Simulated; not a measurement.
Input (LC-wPBE/def2-TZVPD):

Input:
```yaml
crystal:
  periodic: [false, false, false]
  atoms:
    - {symbol: Zn, position_ang: [0.00000000, 0.00000000, 0.00000000]}
    - {symbol: Cl, position_ang: [0.00000000, 0.00000000, 2.12837565]}
    - {symbol: Cl, position_ang: [-0.00000000, -0.00000000, -2.12837565]}
basis:
  gaussian:
    orbitals: def2-TZVPD
hamiltonian:
  xc: {name: LC-wPBE}
total_charge: 1
magnetization: {spin_polarized: true, initial_magnetization: 1}
output: {forces: true}
```

Output:

```
Functional definition: LC-wPBE
integrals: 0.09 GiB planned
1024 factors; their error is unknown
integrals: 0.13 GiB planned
275 factors; integrals over basis functions are off by at most 8.7e-5 eV
mean field: 0.80 GiB planned
mean field evaluation 1: about -73439.9183 eV, gradient 3.8e1 eV
mean field evaluation 2: about -73438.2155 eV, gradient 6.3e1 eV
mean field evaluation 4: about -73443.8503 eV, gradient 1.5e0 eV
mean field evaluation 8: about -73443.8749 eV, gradient 3.2e-2 eV
mean field evaluation 16: about -73443.8359 eV, gradient 7.0e-5 eV
mean field evaluation 32: about -73443.7121 eV, gradient 3.3e0 eV
mean field -73443.91065859 eV, -2699.0139346326 hartree, gradient 2.0e-5 eV, S^2 0.755531; 6 other end points of the search recorded, 0 dependent functions left out
the calculation of the forces begins
reference -73443.91065861 eV, -2699.0139346332 hartree; 32, 31 occupied and 111, 112 virtual orbitals, 1024 factors
WARN: the results are in doubt because the forces break the atoms' symmetry
Total energy: -73443.91065861 eV, -2699.0139346332 hartree
Atom 0 at     0.000000     0.000000     0.000000 Å, force     0.000000    -0.000000    -2.878954 eV/Å
Atom 1 at     0.000000     0.000000     2.128376 Å, force    -0.000000     0.000000     1.022303 eV/Å
Atom 2 at    -0.000000    -0.000000    -2.128376 Å, force    -0.000000     0.000000     1.856651 eV/Å
Dipole moment:     0.000000    -0.000000     1.240536 e Å
In doubt: the forces break the atoms' symmetry
```

The spin state was set by rule; other spins were not relaxed.

The program attaches cautions to this result: asymmetric forces.
